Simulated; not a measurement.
Fm3+, 97 electrons, occupied as [Rn] 5f11.

Calculated with a radial shooting solver on a logarithmic mesh with Libxc functionals: scalar-relativistic Kohn-Sham, r2SCAN, spin-polarised, spherical densities, finite nucleus; open shells are filled with parallel spins first (spin-orbit coupling, left out, can overturn this in heavy ions); meta-GGA in the generalised Kohn-Sham scheme; Fermi nuclear charge, rms radius 5.89 fm (estimated from 0.836 A^(1/3) + 0.57 fm).

Energy parts (Ry):
| part | energy |
|---|---|
| total | -69390.5303 |
| kinetic | 84789.7860 |
| electron-nucleus | -178392.1597 |
| Hartree | 25311.1359 |
| exchange-correlation | -1099.2925 |

Orbitals (lengths in bohr, moments of r in powers of bohr; r(max) is where P^2 peaks):
| orbital | occ. | eigenvalue (Ry) | r(max) |
|---|---|---|---|
| 1s down | 1 | -10491.32 | 0.006917 |
| 1s up | 1 | -10491.32 | 0.006917 |
| 2s up | 1 | -2032.011 | 0.04224 |
| 2s down | 1 | -2032.010 | 0.04224 |
| 2p up | 3 | -1633.605 | 0.03707 |
| 2p down | 3 | -1633.604 | 0.03707 |
| 3s up | 1 | -529.2510 | 0.1203 |
| 3s down | 1 | -529.2035 | 0.1203 |
| 3p up | 3 | -420.4341 | 0.1252 |
| 3p down | 3 | -420.3833 | 0.1252 |
| 3d up | 5 | -337.6769 | 0.1029 |
| 3d down | 5 | -337.6379 | 0.1029 |
| 4s up | 1 | -143.4081 | 0.2669 |
| 4s down | 1 | -143.3869 | 0.2669 |
| 4p up | 3 | -107.8898 | 0.2892 |
| 4p down | 3 | -107.8776 | 0.2892 |
| 4d up | 5 | -76.19794 | 0.2917 |
| 4d down | 5 | -76.18162 | 0.2917 |
| 4f up | 7 | -44.20799 | 0.2500 |
| 4f down | 7 | -44.16987 | 0.2501 |
| 5s up | 1 | -34.76290 | 0.5446 |
| 5s down | 1 | -34.63825 | 0.5440 |
| 5p up | 3 | -23.46233 | 0.6092 |
| 5p down | 3 | -23.29089 | 0.6083 |
| 5d up | 5 | -12.59302 | 0.6781 |
| 5d down | 5 | -12.39285 | 0.6768 |
| 6s up | 1 | -6.72407 | 1.138 |
| 6s down | 1 | -6.58007 | 1.141 |
| 6p up | 3 | -4.00133 | 1.373 |
| 6p down | 3 | -3.91221 | 1.382 |
| 5f up | 7 | -2.64558 | 0.8174 |
| 5f down | 4 | -2.46236 | 0.8184 |
| 7s up | 0 | -1.72866 | 2.683 |
| 6d up | 0 | -1.70356 | 1.891 |
| 7s down | 0 | -1.69820 | 2.711 |
| 6d down | 0 | -1.66129 | 1.911 |

The highest occupied level is 5f down at -33.502 eV. The electron density at the nucleus is 1.368e+07 e/bohr^3 (large components only). For comparison, the ionisation energy in NIST's Atomic Spectra Database is 39.3 eV (semi-empirical). In exact Kohn-Sham theory the highest level is minus the ionisation energy, but local and semilocal functionals leave it too shallow, through self-interaction and a potential that decays too fast; potentials with the right tail come closer. The density falls to 0.001 e/bohr^3 at r = 3.28 bohr. Spin moment in Bohr magnetons: 3. Summed over all electrons, <r^2> = 47.95 bohr^2, which gives a Langevin (diamagnetic) susceptibility term of -38 x 10^-6 cm^3/mol. The spin density at the nucleus is -6.66 e/bohr^3 (1s 0.06, 2s -1.50, 3s -26.65, 4s 34.20, 5s -93.08, 6s 80.31).

The calculation behind this took 0.44 s on one thread of Arm Neoverse N1. The host was shared, so the time is rough.
